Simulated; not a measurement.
Question: Successive ionisation energies (eV) of one element, from differences of total energies of ions in their ground configurations, starting at charge 88: 14924.9, 15112.8, 32456, 32969, 33483, 33999, 34516, 35031, 40214, 40678, 159598, 161445. Method: Dirac Kohn-Sham, PBE, spin-unpolarised, spherical densities, point nucleus; open shells are shared between the two j in proportion to 2j + 1; computed with a radial shooting solver on a logarithmic mesh with Libxc functionals. Which element is it?

Answer: Fermium (Z = 100). The first species listed is Fm88+ in [Ne] 3s2, the last Fm99+ in 1s1.

Run times: 12 timed runs behind this needed 0.02 to 0.06 s of wall time each (median 0.04 s), on one thread (processor not recorded).
